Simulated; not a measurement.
silanone (H₂OSi), singlet, at a GFN2-xTB geometry.

The input:
Input:
```yaml
crystal:
  periodic: [false, false, false]
  atoms:
    - {symbol: Si, position_ang: [0.06685327, -0.42675674, 0.00274181]}
    - {symbol: O, position_ang: [-0.16591088, 1.05908930, -0.00680439]}
    - {symbol: H, position_ang: [-0.98465592, -1.43401683, -0.00031696]}
    - {symbol: H, position_ang: [1.37599714, -1.06410322, 0.01636676]}
basis:
  gaussian:
    orbitals: cc-pV_T+d_Z.json
hamiltonian:
  xc: pbe0
```
The basis file holds cc-pV(T+d)Z in the JSON format of the Basis Set Exchange.

Question: Predict the total energy from PBE0/cc-pV(T+d)Z run with an electronic-structure code.

Answer: -365.7379 Eh

Question: Estimate the number of basis functions that PBE0/cc-pV(T+d)Z returns for this input.

Answer: 97
